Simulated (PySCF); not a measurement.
PySCF input (HF/def2-TZVPD):

```python
from pyscf import gto, scf, dft

mol = gto.M(
    atom='''
    C    -1.59583230    0.13556636   -0.07499087
    C    -0.31945262   -0.47689888   -0.52507877
    N     0.81530058    0.04962629    0.15367919
    C     1.73562988    0.48689262    0.71801204
    H    -1.61765317    0.81705980    0.76026483
    H    -2.51384881   -0.14461706   -0.56974995
    H    -0.32715911   -1.56461878   -0.37225552
    H    -0.17051277   -0.32856872   -1.60166805
    ''',
    basis='def2-tzvpd',
    charge=0,
    spin=1,
    verbose=4,
)

mf = scf.UHF(mol).density_fit(auxbasis='def2-universal-jkfit')
mf.conv_tol = 1e-9
mf.max_cycle = 100
mf.max_memory = 1500
mf.kernel()
if not mf.converged:
    mf = mf.newton()
    mf.kernel(mf.make_rdm1())
for _ in range(2):
    mo, _, stable, _ = mf.stability(return_status=True)
    if stable:
        break
    mf.kernel(mf.make_rdm1(mo, mf.mo_occ))
mf.analyze()
```

End of the output:

```
Extra cycle  E= -170.363039527513  delta_E= -1.72e-10  |g|= 8.25e-06  |ddm|= 1.35e-05
converged SCF energy = -170.363039527513  <S^2> = 0.76395322  2S+1 = 2.0139049
uhf_internal: lowest eigs of H = [0.16525268 0.27610679 0.2926509 ]
<class 'pyscf.df.df_jk.DFUHF'> wavefunction is stable in the internal stability analysis
**** SCF Summaries ****
Total Energy =                        -170.363039527512854
Nuclear Repulsion Energy =              98.232111014446403
One-electron Energy =                 -423.451868579320717
Two-electron Energy =                  154.856718037361446
Two-electron Coulomb Energy =          178.399748175709732
DFT Exchange-Correlation Energy =      -23.543030138348286
HOMO-LUMO gap [eV] =                    12.150655007579546
**** MO energy ****
                             alpha | beta                alpha | beta
MO #1   energy= -15.594399641127   | -15.5935054109464  occ= 1 | 1
MO #2   energy= -11.3102330279083  | -11.3135818409612  occ= 1 | 1
MO #3   energy= -11.2714754486832  | -11.2719816923094  occ= 1 | 1
MO #4   energy= -11.2574693354516  | -11.2332559278454  occ= 1 | 1
MO #5   energy= -1.27661217850522  | -1.27485023444009  occ= 1 | 1
MO #6   energy= -1.08046531398811  | -1.05707018609418  occ= 1 | 1
MO #7   energy= -0.917119286636535 | -0.857494694978683 occ= 1 | 1
MO #8   energy= -0.743690582184726 | -0.735209304256379 occ= 1 | 1
MO #9   energy= -0.662755213075576 | -0.641810292804481 occ= 1 | 1
MO #10  energy= -0.629114060933991 | -0.618558073639801 occ= 1 | 1
MO #11  energy= -0.585708311893043 | -0.573658409386205 occ= 1 | 1
MO #12  energy= -0.484638182680315 | -0.475281951611384 occ= 1 | 1
MO #13  energy= -0.481145145809524 | -0.472662300515291 occ= 1 | 1
MO #14  energy= -0.471242471210312 | -0.472189007738131 occ= 1 | 1
MO #15  energy= -0.381282628461051 | 0.0652457107661013 occ= 1 | 0
MO #16  energy= 0.0635980443917574 | 0.0881999626960555 occ= 0 | 0
MO #17  energy= 0.0860909679644883 | 0.0907107156162994 occ= 0 | 0
MO #18  energy= 0.111444433750937  | 0.11219255893713   occ= 0 | 0
MO #19  energy= 0.134007166357115  | 0.135313542091845  occ= 0 | 0
MO #20  energy= 0.147029475645836  | 0.149099048019106  occ= 0 | 0
MO #21  energy= 0.161014367801373  | 0.162650508828026  occ= 0 | 0
MO #22  energy= 0.176950892451033  | 0.180118957688092  occ= 0 | 0
MO #23  energy= 0.183889328403533  | 0.185695060997693  occ= 0 | 0
MO #24  energy= 0.185975943624294  | 0.186683920247335  occ= 0 | 0
MO #25  energy= 0.194696612318548  | 0.195539422664013  occ= 0 | 0
MO #26  energy= 0.208664436409413  | 0.227877611186981  occ= 0 | 0
MO #27  energy= 0.232150745412222  | 0.250807457629251  occ= 0 | 0
MO #28  energy= 0.24644402343698   | 0.265360645341606  occ= 0 | 0
MO #29  energy= 0.266292116925392  | 0.267615990762131  occ= 0 | 0
MO #30  energy= 0.271165542070679  | 0.275117141015895  occ= 0 | 0
MO #31  energy= 0.279050368439259  | 0.280574218449608  occ= 0 | 0
MO #32  energy= 0.280075781623969  | 0.288161846269671  occ= 0 | 0
MO #33  energy= 0.297837781636088  | 0.298533231330592  occ= 0 | 0
MO #34  energy= 0.312190601149034  | 0.313071734156169  occ= 0 | 0
MO #35  energy= 0.317985048186486  | 0.326557042689257  occ= 0 | 0
MO #36  energy= 0.350693697718482  | 0.351533523738814  occ= 0 | 0
MO #37  energy= 0.352671913607767  | 0.354126524732793  occ= 0 | 0
MO #38  energy= 0.356658371387326  | 0.361512370337861  occ= 0 | 0
MO #39  energy= 0.362399753922371  | 0.365433391193637  occ= 0 | 0
MO #40  energy= 0.374531402551461  | 0.37720548749926   occ= 0 | 0
MO #41  energy= 0.378019108471858  | 0.379273809513386  occ= 0 | 0
MO #42  energy= 0.390384853709475  | 0.399554515582092  occ= 0 | 0
MO #43  energy= 0.40880511535196   | 0.414848067721424  occ= 0 | 0
MO #44  energy= 0.421824822480124  | 0.424127235468546  occ= 0 | 0
MO #45  energy= 0.429094932820058  | 0.431612965939035  occ= 0 | 0
MO #46  energy= 0.445165188415724  | 0.447157378297928  occ= 0 | 0
MO #47  energy= 0.451459512292661  | 0.454131249822158  occ= 0 | 0
MO #48  energy= 0.457566833258161  | 0.459019899276364  occ= 0 | 0
MO #49  energy= 0.462018954408112  | 0.467498764478231  occ= 0 | 0
MO #50  energy= 0.468836160318003  | 0.4749877371287    occ= 0 | 0
MO #51  energy= 0.474177193736237  | 0.479794996589092  occ= 0 | 0
MO #52  energy= 0.477557416098909  | 0.482004293571271  occ= 0 | 0
MO #53  energy= 0.497885552689285  | 0.508137318577735  occ= 0 | 0
MO #54  energy= 0.503253325889075  | 0.508980110234694  occ= 0 | 0
MO #55  energy= 0.512878490932513  | 0.517929646802195  occ= 0 | 0
MO #56  energy= 0.549424746138022  | 0.554404129902601  occ= 0 | 0
MO #57  energy= 0.563974293328295  | 0.569169473337695  occ= 0 | 0
MO #58  energy= 0.580286641739225  | 0.583736638262172  occ= 0 | 0
MO #59  energy= 0.595554439183051  | 0.601399362789603  occ= 0 | 0
MO #60  energy= 0.601362157220088  | 0.60774975860874   occ= 0 | 0
MO #61  energy= 0.606416251776393  | 0.621426359871094  occ= 0 | 0
MO #62  energy= 0.639210357088287  | 0.649022879635282  occ= 0 | 0
MO #63  energy= 0.647016377383858  | 0.671606691998139  occ= 0 | 0
MO #64  energy= 0.694786546509796  | 0.710155205087852  occ= 0 | 0
MO #65  energy= 0.707159977400002  | 0.715561377924473  occ= 0 | 0
MO #66  energy= 0.725184561437105  | 0.733720008630026  occ= 0 | 0
MO #67  energy= 0.768268191761592  | 0.775703173582919  occ= 0 | 0
MO #68  energy= 0.806832448905712  | 0.810979646284262  occ= 0 | 0
MO #69  energy= 0.811556280706704  | 0.817710394864733  occ= 0 | 0
MO #70  energy= 0.830864161187113  | 0.83801176231195   occ= 0 | 0
MO #71  energy= 0.878992046570128  | 0.889316054092252  occ= 0 | 0
MO #72  energy= 0.886122509464727  | 0.892270375480445  occ= 0 | 0
MO #73  energy= 0.90606714080295   | 0.912017930556228  occ= 0 | 0
MO #74  energy= 0.91875126421473   | 0.925663569224321  occ= 0 | 0
MO #75  energy= 0.963614035848708  | 0.967009248250485  occ= 0 | 0
MO #76  energy= 0.976424239830644  | 0.979832728354345  occ= 0 | 0
MO #77  energy= 1.00232275834924   | 1.00789556339531   occ= 0 | 0
MO #78  energy= 1.03878981778337   | 1.04387147199977   occ= 0 | 0
MO #79  energy= 1.04265578763036   | 1.05375631950048   occ= 0 | 0
MO #80  energy= 1.05303097801826   | 1.07984474819081   occ= 0 | 0
MO #81  energy= 1.14389439014942   | 1.15805801821788   occ= 0 | 0
MO #82  energy= 1.15039210242999   | 1.1631657071653    occ= 0 | 0
MO #83  energy= 1.15711022638314   | 1.17162283361205   occ= 0 | 0
MO #84  energy= 1.20985470547365   | 1.21480823966443   occ= 0 | 0
MO #85  energy= 1.2440644879023    | 1.24486129649928   occ= 0 | 0
MO #86  energy= 1.26571903062219   | 1.2726703018939    occ= 0 | 0
MO #87  energy= 1.29629296509398   | 1.30427052895799   occ= 0 | 0
MO #88  energy= 1.3125790916042    | 1.3174533851845    occ= 0 | 0
MO #89  energy= 1.33485313392753   | 1.34196021024255   occ= 0 | 0
MO #90  energy= 1.37442600214586   | 1.38605440807856   occ= 0 | 0
MO #91  energy= 1.38052098052028   | 1.39317773323806   occ= 0 | 0
MO #92  energy= 1.44059044903959   | 1.44875082779252   occ= 0 | 0
MO #93  energy= 1.52366605117198   | 1.53194405660074   occ= 0 | 0
MO #94  energy= 1.56563045221138   | 1.56655077608139   occ= 0 | 0
MO #95  energy= 1.62937877128483   | 1.63129163505714   occ= 0 | 0
MO #96  energy= 1.65349211157521   | 1.65425356443345   occ= 0 | 0
MO #97  energy= 1.66130057780787   | 1.66857682292531   occ= 0 | 0
MO #98  energy= 1.85823621248624   | 1.85977945854673   occ= 0 | 0
MO #99  energy= 1.8857756174911    | 1.90417364039514   occ= 0 | 0
MO #100 energy= 1.9121480401429    | 1.94767279674996   occ= 0 | 0
MO #101 energy= 1.97375660279871   | 1.98205647726638   occ= 0 | 0
MO #102 energy= 1.97916550894134   | 1.99389411445251   occ= 0 | 0
MO #103 energy= 2.00078288328738   | 2.01783014914361   occ= 0 | 0
MO #104 energy= 2.0516130480882    | 2.05579144355379   occ= 0 | 0
[...]
```

It need not be the lowest isomer of its formula.
